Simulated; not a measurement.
Reactions of AsH₄NTe (`N[AsH][TeH]`).

Program: an electronic-structure code. Geometries: PBE0-D4/def2-TZVP. ΔE: electronic, gas phase. CCSD(T)/CBS adds triple-zeta CCSD(T) − MP2 to the extrapolated MP2 energy (def2 sets, frozen cores). This one scheme is used for every species. DFT in def2-TZVPP. def2 core potentials past Kr. For As, Ga, Te outer-core shells are correlated without core-valence functions, which leaves a few kJ/mol of doubt a bond. Scalar relativity is left out up to krypton. One conformer a species, not always the lowest. Close contacts that the SMILES don't draw, and that count in the energies: Te···Al 2.86 Å in `[CH3][AlH][CH2][TeH]`.

```csv
reaction,PBE-D4 (kJ/mol),CCSD(T)/CBS(def2) (kJ/mol)
`N[AsH][TeH]` + `[CH3][AlH][CH3]` → `[CH3][AlH][CH2][TeH]` + `N[AsH2]`,81,69
`N[AsH][TeH]` + `CCC` → `CC(C)[TeH]` + `N[AsH2]`,108,94
`N[AsH][TeH]` + `C[SiH3]` → `C[SiH2][TeH]` + `N[AsH2]`,11,2
`N[AsH][TeH]` + `COCF` → `COC(F)[TeH]` + `N[AsH2]`,122,117
`N[AsH][TeH]` + `C[BH][GaH2]` → `C[B]([GaH2])[TeH]` + `N[AsH2]`,-14,-23
`N[AsH][TeH]` + `OC=S` → `OC(=S)[TeH]` + `N[AsH2]`,95,94
```

Largest T1 diagnostic: 0.018, for `OC=S`.

Wall times of runs on species here (5 to 12 atoms): PBE-D4/def2-TZVPP single point (14 runs), 0.75 to 3.2 s each; PBE0-D4/def2-TZVP vibrational analysis (13 runs), 18 s to 3.2 min each. They ran on 2 to 4 threads of various AMD EPYC, Arm Neoverse and Intel Xeon processors (where recorded). Some hosts were shared, and the program was a development build.
